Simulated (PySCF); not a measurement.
**NMR parameters of W(CNMe)(CO)5**

W(CNMe)(CO)5, C7H3NO5W, point group Cs.

Geometry:
```csv
atom,x (Å),y (Å),z (Å)
W1,-0.006,0.004,-1.185
C2,-0.005,-0.002,0.939
N3,-0.004,-0.005,2.110
C4,0.007,-0.009,3.513
H5,0.533,0.880,3.892
H6,0.519,-0.908,3.887
H7,-1.023,-0.002,3.902
C8,-0.005,0.007,-3.236
O9,-0.003,0.007,-4.383
C10,2.060,-0.009,-1.177
O11,3.205,-0.016,-1.173
C12,-2.072,0.015,-1.175
O13,-3.217,0.020,-1.168
C14,0.006,2.070,-1.171
O15,0.012,3.215,-1.160
C16,-0.016,-2.062,-1.179
O17,-0.018,-3.207,-1.175
```

GIAO calculations in PySCF 2.14.0 with density-fitted response routines on the PBE0-D3(BJ)/def2-SVP structure: isolated species, scalar relativity only through the core potential, equivalent atoms averaged; basis pcSseg-1 (def2-TZVP on W).

Problem. Give the isotropic shieldings (ppm) with KT2, PBE0.

Solution. 
```
             atoms                       environment    KT2   PBE0
                O9                oxygen bonded to C  -61.5  -78.2
   O11/O13/O15/O17                oxygen bonded to C  -57.9  -76.1
                N3            nitrogen bonded to 2 C   97.6   86.9
                C8             carbon bonded to O, W   -8.6  -30.1
   C10/C12/C14/C16             carbon bonded to O, W   -7.2  -29.0
                C2             carbon bonded to N, W   31.8   13.2
                C4           carbon bonded to N, 3 H  155.3  157.5
          H5/H6/H7  hydrogen on a carbon bonded to N  27.76  27.94
HOMO–LUMO gap (eV)                                 –   3.36   4.92
```

Problem. And the chemical shifts, against references computed in the same way?

Solution. 
```
          atoms  nucleus, reference    KT2   PBE0
             O9            ¹⁷O, H2O  392.2  412.8
O11/O13/O15/O17            ¹⁷O, H2O  388.6  410.7
             N3            ¹⁵N, NH3  166.7  178.8
             C8            ¹³C, TMS  191.8  214.5
C10/C12/C14/C16            ¹³C, TMS  190.4  213.5
             C2            ¹³C, TMS  151.5  171.2
             C4            ¹³C, TMS   27.9   26.9
       H5/H6/H7             ¹H, TMS   3.42   3.33
```

Problem. Which part of the shielding of O9 depends on the functional?

Solution. Diamagnetic: KT2 401, PBE0 399 ppm; paramagnetic: KT2 -462, PBE0 -477 ppm. The diamagnetic part, set mainly by inner electrons, hardly moves; the paramagnetic part goes with low-lying magnetically allowed excitations and carries the spread.

W is described by an effective core potential, so it has no shielding of its own here; spin–orbit effects on the atoms bonded to it, which can be large, are absent, and the values of these neighbours are rough. Unscaled 17O shifts of doubly bonded oxygen tend to come out too high, by tens of ppm or more. Experimental scales use liquid or dissolved standards, which lie at an offset from isolated NH3 (liquid NH3: subtract about 20 ppm) and H2O (liquid H2O: subtract about 36 ppm). Unscaled 15N shifts of sp2 nitrogen come out 20 to 40 ppm too high even then.

Wall-clock times with 17 atoms in the input: KT2/pcSseg-1 W:def2-TZVP NMR shielding, 54 s; PBE0/pcSseg-1 W:def2-TZVP NMR shielding, 70 s. They ran on 2 threads of Intel Xeon Platinum 8488C. The times give a sense of scale, and aren't a controlled comparison. The hosts were shared with other jobs, which can slow a run.
